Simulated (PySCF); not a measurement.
A PySCF script (with the pyscf-properties extension) for the NMR shieldings of C5H12FGaO2, on a GFN2-xTB geometry:

```python
import basis_set_exchange as bse
import numpy as np
from pyscf import gto, dft
from pyscf.prop import nmr

atoms = """
C    -1.394137   -0.423546    2.377223
C    -1.306720    0.015747    1.128719
C    -1.890018    1.335833    0.692712
F    -1.167828    1.809380   -0.388319
O    -0.730836   -0.616786    0.074987
C    -0.121871   -1.869029    0.315631
Ga    0.101472    0.370003   -1.980613
O     1.680304    0.369780   -1.296212
C     2.974028    0.670319   -0.849890
H    -1.875806    0.177025    3.125458
H    -1.007792   -1.371940    2.697007
H    -2.923960    1.218025    0.346224
H    -1.831271    2.088732    1.483257
H     0.340648   -2.149378   -0.631808
H     0.647035   -1.784422    1.086892
H    -0.871439   -2.610715    0.606647
H    -0.339738    1.593921   -2.812107
H    -0.276481   -1.046420   -2.490746
H     3.012718    0.647744    0.245414
H     3.682893   -0.069499   -1.236960
H     3.289880    1.662170   -1.184581
"""
names = dict.fromkeys(["C", "F", "O", "Ga", "H"], "pcSseg-1")
basis = {el: gto.basis.parse(bse.get_basis(n, elements=[el], fmt="nwchem")) for el, n in names.items()}
mol = gto.M(atom=atoms, basis=basis, charge=0, verbose=0)
mf = dft.RKS(mol, xc="PBE0")
mf.grids.level = 2
mf.grids.alignment = dft.numint.BLKSIZE   # the property module wants whole blocks of grid points
mf.conv_tol = 1e-9
mf.kernel()

calc = nmr.RKS(mf)   # GIAO
C = mf.mo_coeff
Co = C[:, mf.mo_occ > 0]
resp = mf.gen_response(singlet=True, hermi=2)
def vind(x):   # induced exchange potential for any number of trial vectors
    d = np.einsum("pi,xij,qj->xpq", C, 2 * x.reshape(-1, C.shape[1], Co.shape[1]), Co, optimize=True)
    return np.einsum("xpq,pi,qj->xij", resp(d - d.transpose(0, 2, 1)), C, Co, optimize=True).ravel()
mo1, _ = nmr.rhf.solve_mo1(calc, with_cphf=vind)
sigma = calc.kernel(mo1)
for i, s in enumerate(sigma):   # ppm
    w = np.linalg.eigvalsh((s + s.T) / 2)
    print("%2d %-2s iso %8.1f  s11 %8.1f  s22 %8.1f  s33 %8.1f" % (i, mol.atom_pure_symbol(i), w.mean(), *w))
```

Question: Give the expected output.

Answer: 
```
 0 C  iso    100.6  s11     13.5  s22    113.7  s33    174.7
 1 C  iso     23.4  s11    -86.2  s22     53.1  s33    103.3
 2 C  iso    101.6  s11     71.8  s22     80.8  s33    152.2
 3 F  iso    420.9  s11    385.5  s22    407.0  s33    470.1
 4 O  iso    211.3  s11     92.1  s22    243.3  s33    298.5
 5 C  iso    131.6  s11     98.9  s22    119.6  s33    176.3
 6 Ga iso   1468.1  s11   1317.0  s22   1396.2  s33   1691.1
 7 O  iso    307.4  s11    201.1  s22    287.3  s33    433.9
 8 C  iso    128.1  s11     97.6  s22    103.1  s33    183.6
 9 H  iso     27.5  s11     25.3  s22     26.2  s33     30.9
10 H  iso     27.4  s11     24.4  s22     25.0  s33     32.8
11 H  iso     26.2  s11     22.0  s22     25.9  s33     30.9
12 H  iso     26.4  s11     22.1  s22     26.5  s33     30.7
13 H  iso     26.6  s11     22.1  s22     27.4  s33     30.4
14 H  iso     28.2  s11     24.6  s22     26.3  s33     33.6
15 H  iso     28.4  s11     24.7  s22     25.3  s33     35.1
16 H  iso     26.6  s11     19.1  s22     22.6  s33     38.2
17 H  iso     26.7  s11     20.0  s22     23.2  s33     37.0
18 H  iso     27.5  s11     22.5  s22     25.8  s33     34.3
19 H  iso     27.4  s11     22.8  s22     24.6  s33     34.6
20 H  iso     27.3  s11     23.0  s22     24.6  s33     34.4
```

These numbers come from an equivalent density-fitted implementation of the same equations, which agrees with the script to about 0.01 ppm for H and up to a few tenths of a ppm for heavy atoms, so last digits may differ.

Relativistic effects, spin–orbit coupling among them, are left out; they matter for Ga and for the light atoms bonded to it.

Size and cost of the density-fitted run: 237 basis functions, 2.3 min wall time on 1 thread of an Arm Neoverse N1, shared host; peak memory 1.1 GiB.
